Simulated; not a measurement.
`Cl[SiH2]C1BN1` + `N[Si](F)(F)Cl` → `F[Si](F)(Cl)N[SiH2]Cl` + `B1CN1`  (ligand exchange at the Si–C bond)

Gas-phase electronic energies from the program, PBE0-D4/def2-TZVP geometries. CCSD(T)/CBS adds triple-zeta CCSD(T) − MP2 to the extrapolated MP2 energy (def2 sets, frozen cores). This one scheme is used for every species. Functionals use def2-TZVPP. B3LYP here is the variant with VWN-RPA as its local correlation; programs differ in this. Each species was taken in one conformer, which may not be the lowest.

Question: Is it downhill or uphill in electronic energy at CCSD(T)/CBS, and by how much? (An estimate is asked.)

Answer: Computed: Downhill: ΔE = -62.8 kJ/mol.

Question: What do these levels give: r2SCAN-D4, PBE0-D4, B3LYP-D4, ωB97X-V, ωB97M-V, PBE, B3LYP, MP2/def2-TZVPP, SCS-MP2/def2-TZVPP, MP2/def2-QZVPP, SCS-MP2/def2-QZVPP, CCSD/CBS(def2)? (Estimate.)

Answer: The calculation gave: r2SCAN-D4 -61.5, PBE0-D4 -59.5, B3LYP-D4 -65.0, ωB97X-V -62.6, ωB97M-V -62.9, PBE -54.2, B3LYP -61.1, MP2/def2-TZVPP -64.3, SCS-MP2/def2-TZVPP -65.6, MP2/def2-QZVPP -63.7, SCS-MP2/def2-QZVPP -65.0, CCSD/CBS(def2) -63.8 kJ/mol.

Largest T1 diagnostic among the species: 0.013.

In def2-TZVPP, CCSD(T) changes the Hartree–Fock value by +5.1 kJ/mol (the triples alone add +1.0 kJ/mol) and MP2 changes it by +5.0 kJ/mol. The D4 term adds −3.9 kJ/mol with B3LYP and −2.4 kJ/mol with PBE0; it sums over pairs of atoms, weighted by their polarisabilities, and B3LYP, whose exchange is more repulsive, gets the larger term.

Wall-clock times of runs on species here (7 to 10 atoms): PBE0-D4/def2-TZVPP single point (4 runs), 1.1 to 8.5 s each on 2 to 4 threads, plus one NVIDIA H100 GPU for one of the runs; CCSD(T)/def2-QZVPP single point (3 runs), 40 s to 8.6 min each on 2 to 3 threads, plus one NVIDIA H100 GPU for 2 of the runs. They ran on Intel Xeon 6975P-C or Intel Xeon Platinum 8581C (where recorded). Some hosts and some GPUs were shared, and the program was a development build.
